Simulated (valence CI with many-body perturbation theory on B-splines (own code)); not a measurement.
Values are calculated unless marked as measured or tabulated.
**Hyperfine factors and g values of Cf XCIII**

Level of theory: configuration interaction combined with many-body perturbation theory (CI+MBPT): four valence electrons over a frozen Dirac-Fock core [He], radial functions for each j: 11 s, 11 p, 10 d, 8 f, 5 g, 2 h, with the one-electron correlation potential Σ1 (screened to all orders), the two-electron term Σ2, the three-electron term Σ3, Breit, model QED; selected single and double excitations, second order for the rest, scaled by the run's own slope (own B-spline code, finite nucleus).

The last digits are not significant, and no measured levels were compared; by estimate large intervals hold to a few tenths of a per cent, small ones and those within an open d or f shell to about a per cent. Among the levels kept, up to 990 cm⁻¹ of a level comes from second order outside the variational space, and about a tenth of that is noise between levels of different J, which matters for small intervals.

A/g_I is the dipole constant over the nuclear g factor μ/I (μ in nuclear magnetons, uniformly magnetised nucleus), B/Q the quadrupole constant per barn. Both hold the static response of the core; the bare values leave it out. Large factors of s and p1/2 electrons are usually good to 5 to 10 %; those of open d and f shells near neutrality can be off by tens of per cent, and small factors of p3/2, d and f electrons come from cancelling terms and can be off by a factor of two or in sign, in half-filled shells by more. B is blank for J = 1/2, where it vanishes, and for nearly pure S terms. Energies count from the lowest level. Levels with J = 0 are left out.

Levels are named by their leading jj configuration (3d3/2^4 stands for four electrons in 3d with j = 3/2), which in mixed levels can hold well under half, so a name can repeat and another be missing. Letters in brackets count levels of one name in rising energy.

```csv
Level,E (eV),g,A/g_I (MHz),A/g_I bare,B/Q (MHz/b),B/Q bare
(2s^2 2p1/2 2p3/2) J=1,5479,1.444,-6550000,-6480000,2250000,2250000
(2s^2 2p1/2 2p3/2) J=2,5494,1.095,1.08e+07,1.08e+07,4390000,4400000
(2s 2p1/2^2 2p3/2) J=2,5972,1.439,2.71e+07,2.69e+07,4430000,4430000
(2s 2p1/2^2 2p3/2) J=1,6104,1.101,-2.29e+07,-2.26e+07,2390000,2390000
(2s^2 2p3/2^2) J=2,11038,1.266,2150000,2190000,109000,109000
(2s 2p1/2 2p3/2^2) J=2 [a],11419,1.520,1.81e+07,1.80e+07,335000,335000
(2s 2p1/2 2p3/2^2) J=3,11464,1.258,2.47e+07,2.45e+07,-6660,-6720
(2s 2p1/2 2p3/2^2) J=1 [a],11610,1.282,-2.99e+07,-2.96e+07,-882000,-883000
(2s 2p1/2 2p3/2^2) J=2 [b],11612,1.011,-2620000,-2460000,-239000,-239000
(2s 2p1/2 2p3/2^2) J=1 [b],11620,1.239,6.80e+07,6.74e+07,603000,604000
(2p1/2^2 2p3/2^2) J=2,12133,1.271,2030000,2120000,106000,107000
(2s 2p3/2^3) J=2,17070,1.418,2.74e+07,2.72e+07,-4560000,-4570000
(2s 2p3/2^3) J=1,17202,1.116,-2.32e+07,-2.28e+07,-2110000,-2120000
(2p1/2 2p3/2^3) J=1,17655,1.444,-6730000,-6580000,-2250000,-2250000
(2p1/2 2p3/2^3) J=2,17670,1.091,1.08e+07,1.09e+07,-4610000,-4610000
(2s^2 2p1/2 3s) J=1,20903,1.265,3.35e+07,3.33e+07,-22300,-22300
(2s^2 2p1/2 3p1/2) J=1,21037,0.597,2.43e+07,2.42e+07,-5000,-5010
(2s 2p1/2^2 3s) J=1,21363,1.947,6.62e+07,6.56e+07,4750,4760
(2s 2p1/2^2 3p1/2) J=1,21515,1.279,5.70e+07,5.65e+07,-8410,-8410
(2s^2 2p1/2 3p3/2) J=2,22693,1.121,9770000,9760000,1440000,1440000
(2s^2 2p1/2 3p3/2) J=1,22695,1.489,-8420000,-8370000,727000,728000
(2s^2 2p1/2 3d3/2) J=2,22785,0.719,9580000,9560000,282000,284000
(2s^2 2p1/2 3d3/2) J=1,22813,0.821,-8800000,-8780000,136000,137000
(2s 2p1/2^2 3p3/2) J=2,23149,1.414,1.81e+07,1.79e+07,1150000,1150000
(2s 2p1/2^2 3p3/2) J=1,23169,1.147,-2.49e+07,-2.46e+07,733000,733000
(2s^2 2p1/2 3d5/2) J=3,23178,1.073,6300000,6290000,268000,269000
(2s^2 2p1/2 3d5/2) J=2,23185,1.323,2050000,2000000,516000,517000
(2s 2p1/2^2 3d3/2) J=1,23252,0.479,-2.52e+07,-2.50e+07,134000,134000
(2s 2p1/2^2 3d3/2) J=2,23256,1.066,2.59e+07,2.57e+07,262000,263000
(2s 2p1/2^2 3d5/2) J=3,23632,1.301,1.73e+07,1.71e+07,262000,263000
(2s 2p1/2^2 3d5/2) J=2,23654,1.042,-1.69e+07,-1.68e+07,212000,213000
```

Time and hardware: the run behind this took 94 s of wall time on one thread of Arm Neoverse V1. The host was shared, so the time is rough.
